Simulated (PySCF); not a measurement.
Magnetic shielding above rings: a mixed set.

NICS is the negative of the GIAO shielding at a point without a nucleus: at the ring centre (0) and 1 Å above and below it (1); zz is the component along the ring normal. Level: GIAO PBE0/pcSseg-1 (PySCF, non-relativistic, gas phase) on the GFN2-xTB geometries, one conformer each. Atom numbers follow the mapped SMILES.

**Question.** Order these rings by mean NICS(1)zz, lowest (most negative) first (ppm).
A. ring Si3–C7–C8–C9 in `[N:1]#[C:2][Si:3]1([N:4]([SiH3:5])[SiH3:6])[CH2:7][CH2:8][CH2:9]1`
B. ring C3–C4–C5–C7–P8 in `[CH3:1][CH2:2][C:3]1=[CH:4][C:5]([CH3:6])=[CH:7][P@H+:8]1[CH3:9]` (charge +1)
C. ring C3–C4–P6 in `[CH2:1]=[CH:2][C:3]1=[C:4]([CH3:5])[P@@H+:6]1[CH:7]([CH3:8])[CH3:9]` (charge +1)
D. ring P3–C4–C5–C6–C9 in `[CH2:1]=[CH:2][P@H+:3]1[CH2:4][CH:5]=[C:6]([CH2:7][CH3:8])[CH2:9]1` (charge +1)
E. ring C4–C5–C6–C7–C8–N9 in `[Cl:1]/[CH:2]=[CH:3]/[c:4]1[cH:5][cH:6][cH:7][cH:8][n:9]1`
F. ring C4–Si5–O6–Si7–C8 in `[NH2:1][C:2](=[O:3])[C@@H:4]1[SiH2:5][O:6][SiH2:7][C:8]1=[O:9]`
G. ring C6–N7–N8–C9–C10 in `[CH3:1][c:2]1[cH:3][cH:4][cH:5][c:6]2[nH:7][n:8][cH:9][c:10]12`

**Answer.** G (-32.1), E (-25.5), C (-17.6), D (-2.7), F (0.2), B (1.6), A (3.1).

| SMILES | ring | NICS(0) | NICS(1) | NICS(1)zz | HOMA | rms pucker (Å) | ring atoms with four or more neighbours |
| --- | --- | --- | --- | --- | --- | --- | --- |
| Cc1cccc2[nH]ncc12 | 5-membered ring with 2 N; formal bonds all aromatic | -13.5 | -12.6 | -32.1 | 0.85 | 0.00 | 0 |
| Cl/C=C/c1ccccn1 | 6-membered ring with N; formal bonds all aromatic | -6.3 | -10.4 | -25.5 | 0.99 | 0.00 | 0 |
| C=CC1=C(C)[P@@H+]1C(C)C | 3-membered ring with P; formal bonds 1 double, 2 single | -26.9 | -10.7 | -17.6 | – | 0.00 | 1 |
| C=C[P@H+]1CC=C(CC)C1 | 5-membered ring with P; formal bonds 1 double, 4 single | -3.4 | -3.8 | -2.7 | – | 0.11 | 3 |
| NC(=O)[C@@H]1[SiH2]O[SiH2]C1=O | 5-membered ring with O and 2 Si; formal bonds all single | 1.9 | -0.6 | 0.2 | – | 0.11 | 3 |
| CCC1=CC(C)=C[P@H+]1C | 5-membered ring with P; formal bonds 2 double, 3 single | 0.1 | -2.7 | 1.6 | – | 0.01 | 1 |
| N#C[Si]1(N([SiH3])[SiH3])CCC1 | 4-membered ring with Si; formal bonds all single | -0.6 | -1.4 | 3.1 | – | 0.09 | 4 |

NICS(0) gives another order. The isotropic NICS(1) gives another order. HOMA uses Krygowski's 1993 parameters; it is left out where a ring has a four-coordinate atom, a triple bond, no multiple bond or a kind of bond without parameters. NICS(1) and NICS(1)zz are means over the two faces.

Time and hardware: 7 timed runs behind this (PBE0/pcSseg-1 NMR shielding; inputs of 15 to 23 atoms) took 31 s to 2.3 min of wall time each (median 52 s), on one thread of various Arm Neoverse and Intel Xeon processors (where recorded). Some hosts were shared with other jobs, which can slow a run.
